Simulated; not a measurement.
Species: Mo. Configuration: [Kr] 4d5 6s1 (not the ground configuration). All-electron calculation, Dirac Kohn-Sham, LDA (Slater exchange, VWN5 correlation), spin-unpolarised, spherical densities, point nucleus; open shells are shared between the two j in proportion to 2j + 1. Program: a radial shooting solver on a logarithmic mesh with Libxc functionals.

Unscreened Slater integrals over Kohn-Sham orbitals (cm^-1). Large and small components are both included. Empty in this configuration: 5s1/2.

integral          value
F0(6s1/2,6s1/2)   21264
F0(6s1/2,4d5/2)   27789
G2(6s1/2,4d5/2)  1214.9
F0(6s1/2,4d3/2)   27807
G2(6s1/2,4d3/2)  1199.0
F0(6s1/2,4p3/2)   28269
G1(6s1/2,4p3/2)  524.48
F0(6s1/2,5s1/2)   26725
G0(6s1/2,5s1/2)  1307.7
F0(4d5/2,4d5/2)  104840
F2(4d5/2,4d5/2)   50714
F4(4d5/2,4d5/2)   32525
F0(4d5/2,4d3/2)  105480
F2(4d5/2,4d3/2)   51041
G2(4d5/2,4d3/2)   51027
G4(4d5/2,4d3/2)   32734
F0(4d5/2,4p3/2)  124370
F2(4d5/2,4p3/2)   57641
G1(4d5/2,4p3/2)   70358
G3(4d5/2,4p3/2)   42403
F0(4d5/2,5s1/2)   71511
G2(4d5/2,5s1/2)   17201
F0(4d3/2,4d3/2)  106140
F2(4d3/2,4d3/2)   51382
F0(4d3/2,4p3/2)  125410
F2(4d3/2,4p3/2)   58437
G1(4d3/2,4p3/2)   71615
G3(4d3/2,4p3/2)   43173
F0(4d3/2,5s1/2)   71692
G2(4d3/2,5s1/2)   16831
F0(4p3/2,4p3/2)  158440
F2(4p3/2,4p3/2)   82798
F0(4p3/2,5s1/2)   76137
G1(4p3/2,5s1/2)  5149.2
F0(5s1/2,5s1/2)   60180

Cost: the calculation behind this took 0.19 s on one thread (processor not recorded).
